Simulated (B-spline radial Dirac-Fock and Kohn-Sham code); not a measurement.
# 2p1/2 emission of Es³⁺

System: the Es³⁺ ion, configuration [Rn] 5f10.

Input file task.json (cfg lists n, l and occupation; rrms is the nuclear radius in fm):

```json
{"items": [{
  "Z": 99,
  "q": 3,
  "cfg": [[1, 0, 2], [2, 0, 2], [2, 1, 6], [3, 0, 2], [3, 1, 6], [3, 2, 10], [4, 0, 2], [4, 1, 6], [4, 2, 10], [4, 3, 14], [5, 0, 2], [5, 1, 6], [5, 2, 10], [5, 3, 10], [6, 0, 2], [6, 1, 6]],
  "A": 252,
  "rrms": 5.8505,
  "do": ["binding", "quiet", "decay"],
  "holes": ["K", "L1", "L2", "L3", "M1", "M2", "M3", "M4", "M5", "N1", "N2", "N3", "N4", "N5", "N6", "N7"]
}]}
```

Command: `python xray_run.py task.json out`

Method: one-electron (LDA, Dirac) transition rates at Dirac-Fock energies. Computed with an atomic code on a B-spline grid.

```
 line  multipole  energy (eV)  rate (s⁻¹)  share (%)
L2-M1         E1      18875.4    1.98e+14       2.13
L2-M3         E2      20594.7    1.16e+13      0.125
L2-M4         E1      21245.0    6.95e+15       74.9
L2-N1         E1      23975.4    5.56e+13      0.598
L2-N3         E2      24524.1    3.69e+12     0.0397
L2-N4         E1      24830.9    1.66e+15       17.9
L2-N6         E2      25299.9    1.26e+13      0.135
L2-O1         E1      25425.4    1.54e+13      0.166
L2-O4         E1      25717.7    3.64e+14       3.92
L2-P1         E1      25805.3    3.22e+12     0.0346
```

The listed lines hold 99.9 % of the radiative rate. The radiative width is 6.11 eV in the length form and 6.27 eV in the velocity form; the two differ because the transition energies are not eigenvalue differences of the potential that gave the orbitals.
